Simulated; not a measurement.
BrClGeH₄Si (`[Cl][GeH2][SiH2]Br`). The species carries charge 0 and has multiplicity 1.

| atom | x (Å) | y (Å) | z (Å) |
| --- | --- | --- | --- |
| Cl1 | 1.867 | -0.815 | 1.667 |
| Ge2 | 0.245 | -1.137 | 0.275 |
| Si3 | -0.558 | 1.027 | -0.320 |
| Br4 | 1.066 | 2.104 | -1.380 |
| H5 | 0.829 | -1.908 | -0.917 |
| H6 | -0.801 | -1.992 | 1.010 |
| H7 | -1.726 | 0.927 | -1.230 |
| H8 | -0.923 | 1.794 | 0.894 |

Q: What are the harmonic wavenumbers in cm⁻¹ at PBE0-D4/def2-TZVP (finite differences of forces, unscaled)? (Estimate.)

A: Computed: 29, 70, 119, 328, 391, 420, 452, 483, 633, 663, 728, 790, 854, 925, 2146, 2164, 2227, 2249.

Q: Is this a minimum?

A: Yes, all 18 modes are real.

Q: Give the ideal-gas thermochemistry at 298.15 K and 1 bar (rigid rotor, harmonic oscillator; point group C1, symmetry number 1).

A: Zero-point energy 93.7 kJ/mol; H(298) − E = 115.3 kJ/mol; entropy 382.4 J/(mol·K), of which translation 176.1, rotation 125.4, vibration 80.9; G(298) − E = 1.3 kJ/mol. Modes under 100 cm⁻¹ are hindered rotations or soft bends, so the harmonic entropy is rough.

Q: And at 400, 500, 600, 800 and 1000 K?

A: 
| T (K) | H − E (kJ/mol) | S (J/mol/K) | G − E (kJ/mol) |
| --- | --- | --- | --- |
| 400 | 126.9 | 415.8 | -39.4 |
| 500 | 139.5 | 444.0 | -82.4 |
| 600 | 153.1 | 468.6 | -128.1 |
| 800 | 182.1 | 510.3 | -226.1 |
| 1000 | 213.2 | 544.9 | -331.8 |

Wall times of runs on this molecule (8 atoms): PBE0-D4/def2-TZVP relaxation, 37 s; PBE0-D4/def2-TZVP vibrational analysis, 2 min. They ran on 4 threads (processor not recorded). The program was a development build.
